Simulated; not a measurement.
Cost and result up the ladder for C24H34N (59 atoms). Total charge 0; doublet. Geometry: r2SCAN-D4/def2-SVP.

```xyz
59

C    -0.4980   -1.0502    1.1964
C     3.1190   -1.7604    1.4944
C    -2.3162    0.7972    1.1397
C     1.6202    0.2399    1.3185
C    -2.4988   -0.9132   -0.4458
C     1.4163   -1.4956   -0.3248
C    -4.4534    0.6905   -0.2245
C    -2.7504    2.4933   -0.6386
C    -2.9328    0.7813   -2.2251
C     2.0708    2.0228   -0.4858
C     1.8563    0.1504   -2.2584
C     3.4748   -0.0743   -0.3301
C    -1.3024    0.0091    1.9755
C    -1.4984   -1.8037    0.2988
C    -3.3885   -0.1289    0.5365
C     2.3466   -0.7035    2.2998
C     2.1328   -2.5133    0.5869
N     0.6647   -0.4942    0.4616
C     4.1681   -1.0562    0.6213
C    -1.7498    1.4239   -0.1560
C     2.6717    0.9727    0.4594
C    -1.8732    0.2633   -1.2316
C     2.4642   -0.8092   -1.2259
C    -3.8231    1.6130   -1.2927
C     1.3769    1.4289   -1.6628
H    -0.1420   -1.7866    1.9502
H     3.6182   -2.4683    2.1800
H    -2.7650    1.5728    1.7864
H     1.0671    1.0091    1.8784
H    -3.0988   -1.5558   -1.1151
H     0.7115   -2.0173   -0.9896
H    -5.0314    1.2980    0.4955
H    -5.1704    0.0012   -0.7064
H    -3.1296    3.1203    0.1857
H    -2.2998    3.1648   -1.3902
H    -3.4661   -0.0359   -2.7389
H    -2.4851    1.4278   -2.9998
H     1.3892    2.6907    0.0740
H     2.9057    2.6820   -0.8199
H     1.0421   -0.3535   -2.8124
H     2.6418    0.3499   -3.0243
H     4.2287    0.4348   -0.9611
H    -1.8611   -0.5309    2.7614
H    -0.6398    0.7012    2.5168
H    -2.0752   -2.4742    0.9615
H    -0.9840   -2.4714   -0.4085
H    -3.8699   -0.7780    1.2920
H     1.6254   -1.1859    2.9816
H     3.0380   -0.1205    2.9337
H     1.4008   -3.0753    1.1922
H     2.6675   -3.2560   -0.0312
H     4.8916   -0.5163    1.2586
H     4.7413   -1.8015    0.0405
H    -0.7207    1.7894   -0.0416
H     3.3478    1.4889    1.1660
H    -0.9101    0.0084   -1.6935
H     2.9856   -1.6187   -1.7699
H    -4.6053    2.1858   -1.8208
H     0.6548    2.0374   -2.2178
```

The program on 4 threads of AMD EPYC 7R13 on a shared host and a share (37 GiB) of an NVIDIA H100 80GB HBM3. Times are rough, and most runs start from the orbitals of an earlier one. PBE0-D4/def2-TZVP serves as the yardstick here, not as an exact answer. Differences are given only for rows in sets of like size (and for xTB, whose basis is part of the method), since another set adds its own error. Binding counts from free atoms at the same level (C triplet, N quartet, H doublet; other spins of the atoms weren't run), without zero-point energy or a counterpoise term.

B3LYP takes the VWN-RPA correlation. Correlated methods freeze 25 core orbitals. The rows differ in basis, and correlated rows in double-zeta sets carry the largest basis error. Single mean-field runs in def2-SVP, def2-TZVP are fitted with def2-universal-jkfit.

Correlated methods converge slowly with the basis, most of all in double-zeta sets.

```json
{"level": "r2SCAN-D4/def2-TZVP", "functions": "979", "binding energy per atom (eV)": "4.60", "difference from PBE0-D4/def2-TZVP (eV)": "-0.05"}
{"level": "PBE0-D4/def2-TZVP (with forces)", "functions": "979", "binding energy per atom (eV)": "4.65", "difference from PBE0-D4/def2-TZVP (eV)": "0.00"}
{"level": "B3LYP-D4/6-31G", "functions": "293", "binding energy per atom (eV)": "4.51", "difference from PBE0-D4/def2-TZVP (eV)": "–"}
{"level": "PBE-D4/def2-TZVP", "functions": "979", "binding energy per atom (eV)": "4.71", "difference from PBE0-D4/def2-TZVP (eV)": "0.06"}
{"level": "BHLYP-D4/def2-TZVP", "functions": "979", "binding energy per atom (eV)": "4.46", "difference from PBE0-D4/def2-TZVP (eV)": "-0.19"}
{"level": "MP2/def2-SVP", "functions": "520", "binding energy per atom (eV)": "4.50", "difference from PBE0-D4/def2-TZVP (eV)": "–"}
{"level": "PBE0-D4/def2-SVP", "functions": "520", "binding energy per atom (eV)": "4.73", "difference from PBE0-D4/def2-TZVP (eV)": "–"}
{"level": "HF/6-31G", "functions": "293", "binding energy per atom (eV)": "3.24", "difference from PBE0-D4/def2-TZVP (eV)": "–"}
{"level": "PBE-D4/def2-SVP", "functions": "520", "binding energy per atom (eV)": "4.78", "difference from PBE0-D4/def2-TZVP (eV)": "–"}
```

Question: Estimate how long each takes.

Answer: HF/6-31G 2.7 s; PBE-D4/def2-SVP 4.1 s; B3LYP-D4/6-31G 4.2 s; PBE0-D4/def2-SVP 6 s; MP2/def2-SVP 7 s; PBE-D4/def2-TZVP 7.5 s; BHLYP-D4/def2-TZVP 9 s; PBE0-D4/def2-TZVP (with forces) 9.5 s; r2SCAN-D4/def2-TZVP 11 s. On shared hardware such times vary by a factor of up to 3.
